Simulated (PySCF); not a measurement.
Job file and geometry (Å, from GFN2-xTB) of an NMR shielding run on `COC[O][AlH2-][AsH2+]C`, C₃H₁₂AlAsO₂, PySCF, GIAO PBE0/pcSseg-1 NMR shielding, non-relativistic, gas phase; density fitting, a coarse starting grid and PySCF grid level 2 are the driver's defaults:

```
$ OMP_NUM_THREADS=1 python probes_run.py task.json out

{"job": {"kind": "nmr", "xc": "PBE0", "basis": "pcSseg-1"}, "charge": 0, "multiplicity": 1}
C      1.720443     1.193515    -1.390318
O      1.053334     0.501968    -0.364031
C      1.777350    -0.603145     0.138250
O      1.057268    -1.130351     1.160630
Al    -0.182171    -1.243673     2.269589
As    -1.506805     0.730513     1.086955
C     -2.175253    -0.368874    -0.383072
H      2.674488     1.599886    -1.035619
H      1.909787     0.538121    -2.248805
H      1.065502     2.008212    -1.691799
H      2.771001    -0.263646     0.486735
H      1.921164    -1.346134    -0.670997
H      0.094635    -0.748540     3.704196
H     -1.249253    -2.331665     1.967104
H     -2.856203     1.302228     1.456081
H     -1.204941     1.960259     0.291156
H     -2.763698    -1.187792     0.033935
H     -1.325079    -0.798550    -0.911283
H     -2.791371     0.196916    -1.082142
```

**Question.** Write the output of this run.

**Answer.** 
```
coarse grid: 69248 points
cycle   1  E = -2749.1565782236  dE = -2.350e-01  |g| = 1.151e+00  |ddm| = 3.771e+00
cycle   2  E = -2748.8972805429  dE =  2.593e-01  |g| = 1.571e+00  |ddm| = 2.029e+00
cycle   3  E = -2749.3182331735  dE = -4.210e-01  |g| = 2.427e-01  |ddm| = 1.547e+00
cycle   4  E = -2749.3275016853  dE = -9.269e-03  |g| = 7.542e-02  |ddm| = 2.034e-01
cycle   5  E = -2749.3282050088  dE = -7.033e-04  |g| = 2.211e-02  |ddm| = 6.416e-02
cycle   6  E = -2749.3282932139  dE = -8.821e-05  |g| = 6.580e-03  |ddm| = 1.817e-02
cycle   7  E = -2749.3282994090  dE = -6.195e-06  |g| = 1.346e-03  |ddm| = 5.218e-03
final grid: 145472 points
cycle   8  E = -2749.3283492012  dE =  1.602e-07  |g| = 1.801e-03  |ddm| = 3.121e-03
cycle   9  E = -2749.3283485790  dE =  6.222e-07  |g| = 2.581e-03  |ddm| = 3.544e-03
cycle  10  E = -2749.3283499103  dE = -1.331e-06  |g| = 1.765e-04  |ddm| = 1.926e-03
cycle  11  E = -2749.3283499172  dE = -6.843e-09  |g| = 4.162e-05  |ddm| = 1.709e-04
cycle  12  E = -2749.3283499174  dE = -2.410e-10  |g| = 5.467e-06  |ddm| = 2.768e-05
converged SCF energy = -2749.3283499174

GIAO shielding tensors (ppm)
atom      isotropic    diamagn.    paramagn.     s11        s22        s33       span
  0 C      133.991     242.844    -108.853    102.097    114.385    185.491     83.393
  1 O      278.314     405.038    -126.724    219.790    286.324    328.829    109.038
  2 C       88.627     238.435    -149.808     62.507     84.125    119.249     56.742
  3 O      264.147     399.785    -135.638    200.580    223.880    367.980    167.401
  4 Al     445.350     795.085    -349.735    393.644    420.534    521.870    128.226
  5 As    1714.820    2879.214   -1164.394   1549.231   1771.268   1823.959    274.728
  6 C      183.532     250.839     -67.306    174.140    184.851    191.607     17.467
  7 H       28.487      28.327       0.160     24.290     25.898     35.274     10.984
  8 H       28.503      29.092      -0.589     24.304     26.043     35.162     10.858
  9 H       27.984      30.312      -2.328     23.344     26.540     34.067     10.722
 10 H       26.446      28.239      -1.794     22.016     26.380     30.941      8.924
 11 H       26.320      29.434      -3.114     22.466     25.878     30.616      8.150
 12 H       27.272      28.888      -1.616     24.084     24.603     33.130      9.046
 13 H       27.273      29.950      -2.676     23.694     26.254     31.872      8.178
 14 H       28.073      29.760      -1.687     20.883     22.402     40.933     20.050
 15 H       27.959      32.134      -4.175     20.901     23.874     39.102     18.201
 16 H       30.535      30.263       0.273     25.478     27.166     38.962     13.485
 17 H       30.182      33.562      -3.380     24.344     29.601     36.602     12.258
 18 H       30.127      30.268      -0.141     24.152     27.064     39.165     15.012
```

Relativistic effects, spin–orbit coupling among them, are left out; they matter for As and for the light atoms bonded to it.

Size and cost of the density-fitted run: 210 basis functions, 60 s wall time on 1 thread of an Arm Neoverse V1, shared host; peak memory 0.91 GiB.
